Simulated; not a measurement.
Program: an electronic-structure code. Geometries: PBE0-D4/def2-TZVP. ΔE: electronic, gas phase. CCSD(T)/CBS adds triple-zeta CCSD(T) − MP2 to the extrapolated MP2 energy (def2 sets, frozen cores). DFT in def2-TZVPP. B3LYP here is the variant with VWN-RPA as its local correlation; programs differ in this. HSE06 is defined as in plane-wave codes. Elements past krypton have def2 core potentials. For Sn outer-core shells are correlated without core-valence functions, which leaves a few kJ/mol of doubt a bond. Each species was taken in one conformer, which may not be the lowest.

`C=COC(C)=O` + `[NH2][Sn][OH]` → `C[O][Sn][NH2]` + `C=COC=O`  (substitution at a C–C bond)

```json
{"level": "LDA (SPW92)", "ΔE (kcal/mol)": "23.4", "difference from CCSD(T)/CBS": "0.2"}
{"level": "PBE-D4", "ΔE (kcal/mol)": "22.2", "difference from CCSD(T)/CBS": "-1.0"}
{"level": "revPBE-D4", "ΔE (kcal/mol)": "21.5", "difference from CCSD(T)/CBS": "-1.7"}
{"level": "BLYP-D4", "ΔE (kcal/mol)": "20.2", "difference from CCSD(T)/CBS": "-3.0"}
{"level": "r2SCAN-D4", "ΔE (kcal/mol)": "23.6", "difference from CCSD(T)/CBS": "0.4"}
{"level": "PBE0-D4", "ΔE (kcal/mol)": "23.4", "difference from CCSD(T)/CBS": "0.2"}
{"level": "B3LYP-D4", "ΔE (kcal/mol)": "21.4", "difference from CCSD(T)/CBS": "-1.8"}
{"level": "r2SCANh-D4", "ΔE (kcal/mol)": "23.9", "difference from CCSD(T)/CBS": "0.7"}
{"level": "r2SCAN0-D4", "ΔE (kcal/mol)": "24.3", "difference from CCSD(T)/CBS": "1.1"}
{"level": "HSE06-D4", "ΔE (kcal/mol)": "23.4", "difference from CCSD(T)/CBS": "0.2"}
{"level": "BHLYP-D4", "ΔE (kcal/mol)": "22.3", "difference from CCSD(T)/CBS": "-0.9"}
{"level": "CAM-B3LYP-D4", "ΔE (kcal/mol)": "22.5", "difference from CCSD(T)/CBS": "-0.7"}
{"level": "ωB97X-V", "ΔE (kcal/mol)": "22.8", "difference from CCSD(T)/CBS": "-0.4"}
{"level": "ωB97M-V", "ΔE (kcal/mol)": "23.4", "difference from CCSD(T)/CBS": "0.2"}
{"level": "B2PLYP", "ΔE (kcal/mol)": "22.6", "difference from CCSD(T)/CBS": "-0.6"}
{"level": "PBE-QIDH", "ΔE (kcal/mol)": "24.1", "difference from CCSD(T)/CBS": "0.9"}
{"level": "PBE", "ΔE (kcal/mol)": "22.7", "difference from CCSD(T)/CBS": "-0.5"}
{"level": "revPBE", "ΔE (kcal/mol)": "22.7", "difference from CCSD(T)/CBS": "-0.5"}
{"level": "BLYP", "ΔE (kcal/mol)": "21.4", "difference from CCSD(T)/CBS": "-1.8"}
{"level": "r2SCAN", "ΔE (kcal/mol)": "23.7", "difference from CCSD(T)/CBS": "0.5"}
{"level": "PBE0", "ΔE (kcal/mol)": "23.8", "difference from CCSD(T)/CBS": "0.6"}
{"level": "B3LYP", "ΔE (kcal/mol)": "22.4", "difference from CCSD(T)/CBS": "-0.8"}
{"level": "r2SCAN0", "ΔE (kcal/mol)": "24.4", "difference from CCSD(T)/CBS": "1.2"}
{"level": "HSE06", "ΔE (kcal/mol)": "23.8", "difference from CCSD(T)/CBS": "0.6"}
{"level": "BHLYP", "ΔE (kcal/mol)": "23.2", "difference from CCSD(T)/CBS": "0.0"}
{"level": "LC-ωPBE", "ΔE (kcal/mol)": "24.6", "difference from CCSD(T)/CBS": "1.4"}
{"level": "RPA@PBE/def2-TZVPP", "ΔE (kcal/mol)": "20.9", "difference from CCSD(T)/CBS": "-2.3"}
{"level": "HF/def2-SVP", "ΔE (kcal/mol)": "20.1", "difference from CCSD(T)/CBS": "-3.1"}
{"level": "MP2/def2-SVP", "ΔE (kcal/mol)": "20.5", "difference from CCSD(T)/CBS": "-2.7"}
{"level": "CCSD/def2-SVP", "ΔE (kcal/mol)": "19.6", "difference from CCSD(T)/CBS": "-3.6"}
{"level": "MP2/def2-TZVPP", "ΔE (kcal/mol)": "23.5", "difference from CCSD(T)/CBS": "0.3"}
{"level": "SCS-MP2/def2-TZVPP", "ΔE (kcal/mol)": "22.6", "difference from CCSD(T)/CBS": "-0.6"}
{"level": "CCSD/def2-TZVPP", "ΔE (kcal/mol)": "22.9", "difference from CCSD(T)/CBS": "-0.3"}
{"level": "CCSD(T)/def2-TZVPP", "ΔE (kcal/mol)": "22.6", "difference from CCSD(T)/CBS": "-0.6"}
{"level": "HF/def2-QZVPP", "ΔE (kcal/mol)": "23.4", "difference from CCSD(T)/CBS": "0.2"}
{"level": "MP2/def2-QZVPP", "ΔE (kcal/mol)": "23.9", "difference from CCSD(T)/CBS": "0.7"}
{"level": "SCS-MP2/def2-QZVPP", "ΔE (kcal/mol)": "23.0", "difference from CCSD(T)/CBS": "-0.2"}
{"level": "HF/CBS(def2)", "ΔE (kcal/mol)": "23.4", "difference from CCSD(T)/CBS": "0.2"}
{"level": "MP2/CBS(def2)", "ΔE (kcal/mol)": "24.1", "difference from CCSD(T)/CBS": "0.9"}
{"level": "CCSD/CBS(def2)", "ΔE (kcal/mol)": "23.6", "difference from CCSD(T)/CBS": "0.4"}
{"level": "CCSD(T)/CBS", "ΔE (kcal/mol)": "23.2", "difference from CCSD(T)/CBS": "0"}
```

(1) What do rigid-rotor, harmonic-oscillator terms from PBE0-D4/def2-TZVP frequencies (298.15 K, 1 bar) make of the CCSD(T)/CBS value? (Estimate.)

Largest T1 diagnostic among the species: 0.017.

## Answers

(1) Computed: ΔZPE = +0.7 kcal/mol, ΔH = +23.8 kcal/mol, ΔS = -4 J/(mol·K), ΔG = +24.1 kcal/mol.

From BLYP to BHLYP (50 % exact exchange), in def2-TZVPP and without D4, ΔE moves by +1.8 kcal/mol. The D4 term adds −1.0 kcal/mol with B3LYP and −0.5 kcal/mol with PBE0; it sums over pairs of atoms, weighted by their polarisabilities, and B3LYP, whose exchange is more repulsive, gets the larger term. At CCSD(T), def2-SVP lies −4.0 kcal/mol from the extrapolated value and def2-TZVPP −0.6 kcal/mol.

CCSD(T)/CBS has its own doubt, a few kJ/mol and more with outer-core shells, so smaller differences from it don't rank the levels.

Wall times of runs on species here (6 to 12 atoms): BLYP-D4/def2-TZVPP single point (4 runs), 0.75 to 3.1 s each; BHLYP-D4/def2-TZVPP single point (4 runs), 0.95 to 4 s each; r2SCAN0-D4/def2-TZVPP single point (4 runs), 1.7 to 7 s each; r2SCAN-D4/def2-TZVPP single point (4 runs), 1.6 to 6.6 s each; wB97M-V/def2-TZVPP single point (4 runs), 3.7 to 15 s each; PBE0-D4/def2-TZVP vibrational analysis (4 runs), 26 s to 3.3 min each. They ran on 2 to 4 threads of Arm Neoverse V1 or Arm Neoverse V2 (where recorded). Some hosts were shared, and the program was a development build.
